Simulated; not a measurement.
Cl⁻ ··· OCS

The pair of Cl⁻ (SMILES [Cl-], atom 1) and OCS (SMILES O=C=S, atoms 2–4), both closed shells, in one local arrangement (a lower one may exist), relaxed at PBE0-D4/def2-TZVPD:

```xyz
4
angstrom
Cl -0.3544 -0.3283 -3.2817
O 0.2571 0.2381 2.3785
C 0.1322 0.1225 1.2240
S -0.0349 -0.0323 -0.3208
```

Program: an electronic-structure code. Basis: def2-TZVPPD, with def2-QZVPPD for the basis limit. Cores are frozen in the correlated methods. B3LYP uses VWN-RPA correlation. Extrapolation: Hartree–Fock as exp(−7.88 √X), correlation as X^−2.97. Interaction energies count from these two fragments, frozen as in the pair, with the counterpoise correction; negative means bound.

**Question.** What is the interaction energy by CCSD(T) at an estimated basis limit (MP2 extrapolated from triple and quadruple zeta, plus CCSD(T) − MP2 in triple zeta)? (To be estimated.)

**Answer.** Computed: -9.59 kcal/mol. Hartree–Fock alone gives -5.44 kcal/mol at the basis limit. It counts from the two fragments frozen as in the pair.

The same quantity by other methods in triple zeta, and each one's difference from that estimate:
```
   method  E_int (kcal/mol)  difference
   PBE-D4            -11.26       -1.67
revPBE-D4            -10.47       -0.88
  BLYP-D4            -10.35       -0.76
r2SCAN-D4            -10.45       -0.86
   B97M-V             -9.63       -0.04
  PBE0-D4            -10.52       -0.93
 B3LYP-D4            -10.09       -0.50
 HSE06-D4            -10.58       -0.99
  wB97X-V             -8.86        0.73
  wB97M-V             -9.41        0.18
   B2PLYP             -8.58        1.01
       HF             -5.33        4.26
      MP2             -8.82        0.77
     CCSD             -7.64        1.95
  CCSD(T)             -8.21        1.39
```
Differences are method less estimate.

**Question.** Which atoms make the shortest contact between the fragments?

**Answer.** Cl1 and S4, 2.99 Å apart.

Basis-set superposition shift (counterpoise-corrected less uncorrected): CCSD(T) 0.71; MP2 0.66; HF 0.07; PBE0-D4 0.10; wB97M-V 0.09 kcal/mol.

No T1 diagnostic of these runs exceeds 0.021.

For scale, one of the runs: CCSD(T)/def2-TZVPPD, 179 basis functions, launched by `dft run in.yaml --threads 2 --pin off --events-out ev --progress --plain --max-ram 5222MiB`. Time: 40 s of wall clock on 2 CPU threads of an Arm Neoverse V2; the host was shared. Peak host memory: 1.6 GiB.
